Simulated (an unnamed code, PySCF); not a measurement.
Stretching the Si5–H6 bond in BH5OSi (SMILES BO[SiH3]) (multiplicity 1 held, fragments rigid). Energies count from the point at 1.477 Å.
Geometry at that point (charge 0, multiplicity 1):
```xyz
8

B     -0.3553     0.1677     1.7461
H     -1.1220     0.7228     2.4744
H      0.5157    -0.5422     2.1656
O     -0.4893     0.3573     0.4177
Si     0.3307    -0.2012    -0.9148
H      0.8626     0.9682    -1.6432
H     -0.6298    -0.9343    -1.7642
H      1.4354    -1.0943    -0.4978
```

Restricted levels (R-, RO-) in cc, def2 and unpolarised 6-31G sets keep to the state of the molecule at rest. Unrestricted levels (U-) break spin symmetry where that is lower. Levels need not reach the same state.

Correlated levels freeze the cores. Rows in 6-31G* carry no dispersion term and start afresh at each structure (6-31G* with six Cartesian d functions). MP2/6-31G* freezes PySCF's default core.

Run with the unnamed code with Gaussian orbitals; PySCF for 6-31G* rows.

**Question.** One of these levels gives 391.4 kJ/mol for the energy at R = 4.726 Å. Which?
A) U-r2SCAN/cc-pV(T+d)Z
B) R-CCSD(T)/cc-pV(T+d)Z
C) R-MP2/6-31G*

**Answer.** A, U-r2SCAN/cc-pV(T+d)Z. The others give 508.0 (R-MP2/6-31G*), 359.7 (R-CCSD(T)/cc-pV(T+d)Z). This far out a closed-shell reference breaks down (restricted MP2 and CCSD(T) end too high or turn over), so these two values show a failure of the methods and are not the bond's true energy.

Doubts at one or more of the structures used: a spin-contaminated determinant (U-r2SCAN/cc-pV(T+d)Z); a restricted determinant that unrestricted orbitals would lower (R-MP2/6-31G*, R-CCSD(T)/cc-pV(T+d)Z); other coupled-cluster roots lie near (R-CCSD(T)/cc-pV(T+d)Z); T1 above 0.05 (R-CCSD(T)/cc-pV(T+d)Z).
